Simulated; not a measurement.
Reactions of C₂H₆BN (`BCC=N`).

Isolated molecules relaxed with PBE0-D4/def2-TZVP; ΔE leaves out vibrations. CCSD(T)/CBS adds triple-zeta CCSD(T) − MP2 to the extrapolated MP2 energy (def2 sets, frozen cores). This one scheme is used for every species. DFT in def2-TZVPP. Elements past krypton have def2 core potentials. For I, Se outer-core shells are correlated without core-valence functions, which leaves a few kJ/mol of doubt a bond. Scalar relativity is left out up to krypton. One conformer a species, not always the lowest. Close contacts that the SMILES don't draw, and that count in the energies: I···B 2.50 Å in `BCI`.

| reaction | PBE0-D4 (kJ/mol) | CCSD/CBS(def2) (kJ/mol) | HF/CBS(def2) (kJ/mol) | B2PLYP (kJ/mol) |
| --- | --- | --- | --- | --- |
| `BCC=N` + `SC1C[SiH2]1` → `BC1C[SiH2]1` + `N=CCS` | -59 | -51 | -34 | -54 |
| `BCC=N` + `C[SeH]` → `C[Se]CC=N` + BH₃ | 51 | 46 | 57 | 49 |
| `BCC=N` + `N[SiH]1BO1` → `B[SiH]1BO1` + `N=CCN` | 135 | 152 | 161 | 147 |
| `BCC=N` + HI → `BCI` + `C=N` | 3 | 0 | 23 | 2 |
| `BCC=N` + `[SiH3]O[SiH](S)Cl` → `BO[SiH](S)Cl` + `N=CC[SiH3]` | -25 | -17 | -7 | -22 |
| `BCC=N` + `OCS` → `N=CSCO` + `BC` | -30 | -19 | -6 | -28 |
| `BCC=N` + `BO` → `BOB` + `CC=N` | -98 | -107 | -124 | -109 |
| `BCC=N` + H₂O → `N=CCO` + BH₃ | 85 | 88 | 71 | 81 |
| `BCC=N` + `C#CS` → `BSC#C` + `CC=N` | -74 | -45 | 5 | -54 |
| `BCC=N` → `BCN=C` | 40 | 40 | 39 | 38 |

Question: Give the CCSD(T)/CBS values in the same order. (Best estimate.)

Answer: the program gave: -56, 42, 148, -7, -20, -24, -105, 89, -59, 40 kJ/mol.

Largest T1 diagnostic: 0.021, for `B[SiH]1BO1`.

Wall-clock times of runs on species here (2 to 12 atoms): PBE0-D4/def2-TZVPP single point (27 runs), 0.2 to 5.5 s each; PBE0-D4/def2-TZVP relaxation (27 runs), 0.8 s to 4.2 min each; CCSD(T)/def2-TZVPP single point (27 runs), 0.3 s to 7.6 min each; PBE0-D4/def2-TZVP vibrational analysis (24 runs), 0.8 s to 3.2 min each. They ran on 2 to 4 threads of various AMD EPYC, Arm Neoverse and Intel Xeon processors (where recorded). Some hosts were shared, and the program was a development build.
